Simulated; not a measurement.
Species: the arsenic ion As4+. Configuration: [Ar] 3d10 4s1. All-electron calculation, scalar-relativistic Kohn-Sham, r2SCAN, spin-unpolarised, spherical densities, finite nucleus; meta-GGA in the generalised Kohn-Sham scheme; Fermi nuclear charge, rms radius 4.0968 fm. Program: a radial shooting solver on a logarithmic mesh with Libxc functionals.

Unscreened Slater integrals over Kohn-Sham orbitals (eV). Empty in this configuration: 4p.

integral     value
F0(4s,4s)   14.560
F0(4s,3d)   18.333
G2(4s,3d)   1.8304
F0(4s,3p)   18.497
G1(4s,3p)   1.3338
F0(4s,3s)   18.552
G0(4s,3s)  0.97896
F0(4s,4p)   13.707
G1(4s,4p)   9.3290
F0(3d,3d)   37.610
F2(3d,3d)   17.805
F4(3d,3d)   11.159
F0(3d,3p)   38.580
F2(3d,3p)   18.463
G1(3d,3p)   22.525
G3(3d,3p)   13.865
F0(3d,3s)   39.107
G2(3d,3s)   17.182
F0(3d,4p)   16.606
F2(3d,4p)   3.8599
G1(3d,4p)   1.4190
G3(3d,4p)   1.2906
F0(3p,3p)   39.934
F2(3p,3p)   20.020
F0(3p,3s)   40.466
G1(3p,3s)   26.788
F0(3p,4p)   16.734
F2(3p,4p)   3.5702
G0(3p,4p)  0.92639
G2(3p,4p)   1.0789
F0(3s,3s)   41.055
F0(3s,4p)   16.774
G1(3s,4p)   1.0395
F0(4p,4p)   13.018
F2(4p,4p)   7.0107

The calculation behind this took 0.13 s (wall time) on one thread of Arm Neoverse N1. The host was shared with other jobs, which can slow a run.
